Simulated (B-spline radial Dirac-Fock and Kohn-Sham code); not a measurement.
**L-shell conversion coefficients of Fm against transition energy**

These are calculated numbers from an atomic code on a B-spline grid; the model is a Dirac-Hartree-Slater potential of the neutral atom with a Latter tail (no hole, which puts coefficients of high multipoles low close above an edge), finite nucleus with surface currents. Subshells within 1 keV of threshold and pair formation are left out.

```csv
energy (keV),E1,E2,E4,M3,M4,M5
31.9,2.18,4610,3.81e+06,2.17e+06,9.79e+07,1.94e+09
32.1,2.15,4470,3.70e+06,2.09e+06,9.34e+07,1.86e+09
49.5,0.716,545,361000,132000,3.89e+06,7.37e+07
50,0.698,519,341000,124000,3.62e+06,6.82e+07
55,0.547,328,196000,68400,1.82e+06,3.29e+07
80.4,0.206,53.9,20400,6860,125000,1.81e+06
84.8,0.180,42.0,14800,5020,86400,1.21e+06
100,0.118,19.5,5490,1930,28100,349000
116,0.0811,9.83,2250,836,10400,116000
182,0.0265,1.32,157,75.5,593,4530
195,0.0225,0.984,105,53.2,390,2810
200,0.0211,0.884,91.0,46.9,335,2360
254,0.0120,0.328,23.6,14.7,83.1,476
268,0.0106,0.264,17.5,11.4,61.4,336
296,0.00850,0.178,10.2,7.25,35.5,178
302,0.00813,0.165,9.16,6.62,31.8,157
314,0.00745,0.142,7.44,5.56,25.7,123
418,0.00403,0.0497,1.69,1.62,5.87,22.1
423,0.00393,0.0477,1.60,1.54,5.54,20.7
429,0.00382,0.0454,1.49,1.46,5.16,19.0
441,0.00361,0.0413,1.30,1.30,4.51,16.3
500,0.00280,0.0272,0.708,0.786,2.47,8.10
502,0.00277,0.0268,0.695,0.774,2.43,7.92
617,0.00185,0.0141,0.270,0.351,0.951,2.67
1000,0.000769,0.00383,0.0382,0.0653,0.134,0.280
2000,0.000238,0.000826,0.00423,0.00817,0.0131,0.0207
```

Question: How fast do they fall between 617 and 2000 keV?

Answer: As powers of the energy: E1 E^-1.75, E2 E^-2.41, E4 E^-3.53, M3 E^-3.20, M4 E^-3.64, M5 E^-4.13. Within one type (E or M) the higher multipoles fall faster.
